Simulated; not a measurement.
# Two structures, one formula

The two ends of one reaction step of CH$_{8}$AlNO$_{3}$, closed shell (PBE0-D4/def2-TZVP).

A:

```
14
angstrom
Al -0.4422 -0.6724 -0.2020
O 0.7906 -0.8273 -1.7559
O 0.0354 -1.8060 0.9821
O -1.7524 -0.9492 -1.2961
H 1.1458 0.0745 -1.7656
N -0.0392 1.0259 0.2289
C 0.6836 1.4561 1.4093
H 0.1765 -0.9092 -2.4998
H -0.0080 -2.7491 0.8458
H -2.6544 -1.1012 -1.0267
H -0.6120 1.7678 -0.1446
H 0.0279 1.8405 2.2020
H 1.4205 2.2394 1.1879
H 1.2279 0.6103 1.8350
```

B:

| atom | x (Å) | y (Å) | z (Å) |
| --- | --- | --- | --- |
| Al1 | -0.2615 | -0.8709 | -0.5650 |
| O2 | 0.4948 | -1.1785 | -2.0821 |
| O3 | 0.2859 | -1.8042 | 0.7777 |
| O4 | -1.9190 | -0.3981 | -0.5696 |
| H5 | 1.5622 | 0.8284 | -0.2856 |
| N6 | 0.5614 | 0.9039 | -0.1317 |
| C7 | 0.2753 | 1.3608 | 1.2375 |
| H8 | -0.0281 | -1.3139 | -2.8691 |
| H9 | 0.8100 | -2.5880 | 0.6262 |
| H10 | -2.5682 | -0.8861 | -0.0680 |
| H11 | 0.2151 | 1.5750 | -0.8106 |
| H12 | -0.8045 | 1.4511 | 1.3480 |
| H13 | 0.7481 | 2.3196 | 1.4594 |
| H14 | 0.6286 | 0.6009 | 1.9330 |

Program: an electronic-structure code. Basis: def2-TZVPP. Cores are frozen in the correlated methods. B3LYP uses VWN-RPA correlation.

(1) Which structure is lower at CCSD(T), and by how much? (An estimate is asked for; the value comes from the calculation.)

No T1 diagnostic of these runs exceeds 0.011.

Answers

(1) By the calculation: B, by 109.3 kJ/mol (electronic energy, against the other). By their contacts, A is CH₈AlNO₃ ([CH3][NH][Al]([OH])([OH])[OH2]) and B is CH₈AlNO₃ ([CH3][NH2][Al]([OH])([OH])[OH]).

All methods give the same order:

```json
{"method": "SPW92", "E(B) − E(A) (kJ/mol)": "-96.4"}
{"method": "PBE-D4", "E(B) − E(A) (kJ/mol)": "-101.5"}
{"method": "BLYP-D4", "E(B) − E(A) (kJ/mol)": "-106.4"}
{"method": "r2SCAN-D4", "E(B) − E(A) (kJ/mol)": "-107.6"}
{"method": "B97M-V", "E(B) − E(A) (kJ/mol)": "-106.4"}
{"method": "PBE0-D4", "E(B) − E(A) (kJ/mol)": "-104.9"}
{"method": "B3LYP-D4", "E(B) − E(A) (kJ/mol)": "-108.6"}
{"method": "r2SCAN0-D4", "E(B) − E(A) (kJ/mol)": "-108.7"}
{"method": "BHLYP-D4", "E(B) − E(A) (kJ/mol)": "-112.4"}
{"method": "CAM-B3LYP-D4", "E(B) − E(A) (kJ/mol)": "-109.3"}
{"method": "wB97X-V", "E(B) − E(A) (kJ/mol)": "-109.0"}
{"method": "wB97M-V", "E(B) − E(A) (kJ/mol)": "-105.7"}
{"method": "B2PLYP", "E(B) − E(A) (kJ/mol)": "-108.7"}
{"method": "PBE-QIDH", "E(B) − E(A) (kJ/mol)": "-107.9"}
{"method": "RPA on PBE", "E(B) − E(A) (kJ/mol)": "-109.5"}
{"method": "HF", "E(B) − E(A) (kJ/mol)": "-116.8"}
{"method": "MP2", "E(B) − E(A) (kJ/mol)": "-109.3"}
{"method": "CCSD", "E(B) − E(A) (kJ/mol)": "-110.8"}
{"method": "CCSD(T)", "E(B) − E(A) (kJ/mol)": "-109.3"}
```

Labels in which every atom is bracketed show which atoms are joined, not bond orders.

For scale, one of the runs: CCSD(T)/def2-TZVPP, 309 basis functions, launched by `dft run in.yaml --threads 8 --pin off --events-out ev --progress --plain --max-ram 19148MiB`. Time: 5.9 min of wall clock on 8 CPU threads of an Intel Xeon; the host was shared. Peak host memory: 12 GiB.
